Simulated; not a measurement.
Consider the ligand exchange at the Si–O bond: `N=C(F)O[SiH3]` + `C#C[SeH]` → `C#C[Se][SiH3]` + `N=C(O)F`.

Isolated molecules relaxed with PBE0-D4/def2-TZVP; ΔE leaves out vibrations. CCSD(T)/CBS is the MP2 limit (def2-TZVPP, def2-QZVPP) plus CCSD(T) − MP2 in def2-TZVPP, frozen cores. Functionals use def2-TZVPP. For Se outer-core shells are correlated without core-valence functions, which leaves a few kJ/mol of doubt a bond. Scalar relativity is left out up to krypton. One conformer a species, not always the lowest.

`N=C(F)O[SiH3]`:

```xyz
9

N     0.055    0.702   -1.763
C     0.384   -0.402   -1.277
F     0.875   -1.335   -2.069
O     0.345   -0.879   -0.039
Si   -0.225   -0.025    1.284
H    -0.310    1.350   -1.074
H    -1.641    0.347    1.053
H    -0.077   -0.955    2.420
H     0.593    1.199    1.465
```

`C#C[SeH]`:

```xyz
5

C    -0.760    1.050    0.158
C    -0.104    0.105   -0.198
Se    0.847   -1.295   -0.875
H    -1.336    1.883    0.483
H     1.353   -1.743    0.432
```

`C#C[Se][SiH3]`:

Cartesian coordinates in Å:
```
C 1.513 -1.866 -0.175
C 0.744 -1.241 0.508
Se -0.416 -0.319 1.575
Si -0.920 1.220 -0.049
H 2.194 -2.420 -0.778
H 0.305 1.950 -0.450
H -1.522 0.539 -1.219
H -1.897 2.137 0.588
```

`N=C(O)F`:

Cartesian coordinates in Å:
```
N -0.833 0.539 0.393
C 0.059 -0.237 -0.009
O 1.168 0.125 -0.633
F 0.057 -1.557 0.113
H -1.593 0.043 0.844
H 1.142 1.087 -0.708
```

```csv
level,ΔE (eV)
BHLYP-D4,0.05
ωB97X-V,0.01
PBE-QIDH,-0.06
MP2/CBS(def2),-0.05
```

Problem. What does CCSD(T)/CBS give? (An estimate is asked.)

Solution. Computed: 0.00 eV. The listed levels differ from it by 0.05, 0.01, -0.06, -0.05 eV.

Largest T1 diagnostic among the species: 0.013.

Leaving LDA and LC-ωPBE aside and taking each functional with its dispersion term where it has one, the values, not all of them listed here, spread over 0.21 eV, from PBE-D4 to CAM-B3LYP-D4. LDA lies +0.05 eV from PBE without D4. From BLYP to BHLYP (50 % exact exchange), in def2-TZVPP and without D4, ΔE moves by +0.05 eV.

CCSD(T)/CBS has its own doubt, a few kJ/mol and more with outer-core shells, so smaller differences from it don't rank the levels.

Wall times of runs on species here (5 to 9 atoms): PBE-D4/def2-TZVPP single point (4 runs), 1.2 to 6 s each; PBE0-D4/def2-TZVPP single point (4 runs), 1.2 to 7.5 s each; CAM-B3LYP-D4/def2-TZVPP single point (4 runs), 1.4 to 8.5 s each; wB97X-V/def2-TZVPP single point (4 runs), 3.7 to 20 s each; PBE0-D4/def2-TZVP relaxation (4 runs), 9 to 96 s each; PBE0-D4/def2-TZVP vibrational analysis (4 runs), 36 s to 3.4 min each. They ran on 2 threads of various AMD EPYC, Arm Neoverse and Intel Xeon processors. The hosts were shared with other jobs. The program was a development build.
